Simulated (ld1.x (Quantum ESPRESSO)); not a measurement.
## Transferability test, RRKJ potential for At

ld1.x (Quantum ESPRESSO) 7.5 input, shortened:

```
&input
   title='At', zed=85., rel=1, dft='PBE', iswitch=3,
   config='[Xe] 4f14 5d10 6s2 6p3'
 /
 &inputp
   pseudotype=2, tm=.false., lloc=0,
   nlcc=.true., rcore=1.10
 /
3
6P  2  1   3.00   0.00  1.95  1.95  0.0
5D  3  2  10.00   0.00  1.35  1.35  0.0
6S  1  0   2.00   0.00  1.70  1.70  0.0
 &test
   configts(1)='5d10 6s2 6p3'
 /
```

Energies are relative to the spin-unpolarised reference configuration 5d10 6s2 6p3; without spin polarisation the order of configurations can differ from experiment.

(1) Give the all-electron excitation energy and the error of the potential for: 5d10 6s2 6p5; 5d10 6s2 6p4; 5d10 6s2 6p2; 5d10 6s2 6p4.5; 5d10 6s2 6p5.3; 5d10 6s1 6p6; 5d10 6s1 6p5.

Answers

(1)

```json
{"valence configuration": "5d10 6s2 6p5", "charge": "0", "ΔE all-electron (eV)": "-29.187", "error AE − PS (meV)": "+25"}
{"valence configuration": "5d10 6s2 6p4", "charge": "+1", "ΔE all-electron (eV)": "-18.702", "error AE − PS (meV)": "+12"}
{"valence configuration": "5d10 6s2 6p2", "charge": "+3", "ΔE all-electron (eV)": "27.627", "error AE − PS (meV)": "-11"}
{"valence configuration": "5d10 6s2 6p4.5", "charge": "+0.5", "ΔE all-electron (eV)": "-24.920", "error AE − PS (meV)": "+19"}
{"valence configuration": "5d10 6s2 6p5.3", "charge": "-0.3", "ΔE all-electron (eV)": "-30.862", "error AE − PS (meV)": "+28"}
{"valence configuration": "5d10 6s1 6p6", "charge": "0", "ΔE all-electron (eV)": "-16.321", "error AE − PS (meV)": "-2.9"}
{"valence configuration": "5d10 6s1 6p5", "charge": "+1", "ΔE all-electron (eV)": "-5.163", "error AE − PS (meV)": "-9.3"}
```

Run time: the run behind this took 1.9 s of wall time on one thread (processor not recorded).
